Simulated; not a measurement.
Reactions of C₃H₇Al, SMILES `[CH3][Al]1[CH2][CH2]1`.

Gas-phase electronic energies from the program, PBE0-D4/def2-TZVP geometries. CCSD(T)/CBS adds triple-zeta CCSD(T) − MP2 to the extrapolated MP2 energy (def2 sets, frozen cores). This one scheme is used for every species. DFT in def2-TZVPP. B3LYP here is the variant with VWN-RPA as its local correlation; programs differ in this. Elements past krypton have def2 core potentials. For I, Mg outer-core shells are correlated without core-valence functions, which leaves a few kJ/mol of doubt a bond. One conformer a species, not always the lowest. Close contacts that the SMILES don't draw, and that count in the energies: Al···I 2.87 Å in `I[CH2][Al]1[CH2][CH2]1`.

| reaction | B3LYP-D4 (kJ/mol) | PBE-D4 (kJ/mol) | CCSD(T)/CBS(def2) (kJ/mol) |
| --- | --- | --- | --- |
| `[CH3][Al]1[CH2][CH2]1` + `CC(C)CC(C)C` → `CC(C)CC(C)(C)C` + `[CH2]1[CH2][AlH]1` | 53 | 54 | 48 |
| `[CH3][Al]1[CH2][CH2]1` + NH₃ → `[NH2][Al]1[CH2][CH2]1` + CH₄ | -90 | -81 | -88 |
| `[CH3][Al]1[CH2][CH2]1` + `F[SiH]([SiH3])S` → `CS[SiH](F)[SiH3]` + `[CH2]1[CH2][AlH]1` | 56 | 56 | 58 |
| `[CH3][Al]1[CH2][CH2]1` + `C[N](C)[Mg][NH2]` → `[NH2][Al]1[CH2][CH2]1` + `[CH3][Mg][N](C)C` | -15 | -13 | -16 |
| `[CH3][Al]1[CH2][CH2]1` + `ICI` → `I[CH2][Al]1[CH2][CH2]1` + `CI` | -20 | -23 | -26 |
| `[CH3][Al]1[CH2][CH2]1` + `[SiH3][AlH][SH]` → `[SiH3][AlH][Al]1[CH2][CH2]1` + CH₃SH | 142 | 122 | 146 |

Largest T1 diagnostic: 0.017, for `[SiH3][AlH][Al]1[CH2][CH2]1`.

Wall-clock times of runs on species here (4 to 26 atoms): PBE-D4/def2-TZVPP single point (17 runs), 0.3 to 8 s each on 2 to 6 threads, plus one NVIDIA H100 GPU for 2 of the runs; PBE0-D4/def2-TZVP vibrational analysis (13 runs), 1.7 s to 3.7 min each on 2 to 4 threads. They ran on various AMD EPYC, Arm Neoverse and Intel Xeon processors (where recorded). Some hosts and some GPUs were shared with other jobs. The program was a development build.
